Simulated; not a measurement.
A geometry optimisation was started from the structure below. TiH2(CH3)2, start shape: trigonal monopyramidal, C at the apex.

```xyz
11

Ti    -0.8139     0.0000    -0.9952
C     -0.8139     0.0000     1.4687
H     -1.8414     0.0000     1.8325
H     -0.3002    -0.8898     1.8325
H     -0.3002     0.8898     1.8325
C      1.6499     0.0000    -0.9952
H      2.0138     0.0000     0.0323
H      2.0138    -0.8898    -1.5089
H      2.0138     0.8898    -1.5089
H     -1.8109     1.7269    -0.9952
H     -1.8109    -1.7269    -0.9952
```
Charge 0, spin multiplicity 1.

The numbers are results of PBE0/def2-TZVP, restricted, not measurements.

After 10 energy evaluations the energy has fallen by 244.7 kJ/mol and the intended bonds are there, in a shape that is tetrahedral. The end point (Cs): first-order saddle, 70i cm⁻¹. The lowest imaginary mode moves mainly H3, H4, H5. The symmetry of the start probably held the run here.
Pushed off the saddle, the structure relaxes by a further 1.38 kJ/mol and now the bonds are those of the previous point, in a shape that is tetrahedral (now against before: another conformation, C–Ti–C–H torsions 0/121/122° against 0/61/122/180°). The end point (C2v): minimum.

Final distances Ti1–C2 2.035 Å, Ti1–C6 2.035 Å, Ti1–H10 1.713 Å, Ti1–H11 1.713 Å; angles at Ti1 108, 108, 108, 108, 111, 112°.

Bonds are judged by distance (1.2 times the sum of covalent radii, 1.32 for bridging hydrogen, 1.5 where pieces are held stiffly; atoms across a flat four-ring of two O, N, S or halogen bridges, and doubly bridged s-block atoms, are not joined).
